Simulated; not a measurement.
Kinetic energies: the exact non-interacting value of the Kohn-Sham orbitals and orbital-free approximations, in hartree. Species: Rb [Kr] 5s1; S13+ [He] 2s1; Sr+ [Kr] 5s1. All-electron calculation, non-relativistic Kohn-Sham, r2SCAN, spin-polarised, spherical densities, point nucleus; meta-GGA in the generalised Kohn-Sham scheme. Program: a radial shooting solver on a logarithmic mesh with Libxc functionals. Every spin shell is full or empty, so the densities are truly spherical. Functionals are evaluated on that one density, not self-consistently.

functional,Rb,S13+,Sr+
exact,2938.53,271.964,3131.53
Thomas-Fermi,2768.1,245.04,2951.6
TF + vW,4118.3,497.93,4378.0
TF + vW/9,2918.1,273.14,3110.1
TF + vW/5,3038.2,295.62,3236.8
APBEK,2942.7,272.47,3136.1
Perdew 92,2918.4,273.19,3110.4
Thakkar,2924.9,273.10,3116.9
Pearson,2908.4,261.04,3100.0
PG1,3439.5,401.59,3660.0
DePristo-Kress,2937.0,271.67,3130.1
Ernzerhof,2928.0,280.81,3120.4

Timing: 3 timed runs behind this took 0.06 to 0.2 s of wall time each, on one thread (processor not recorded).
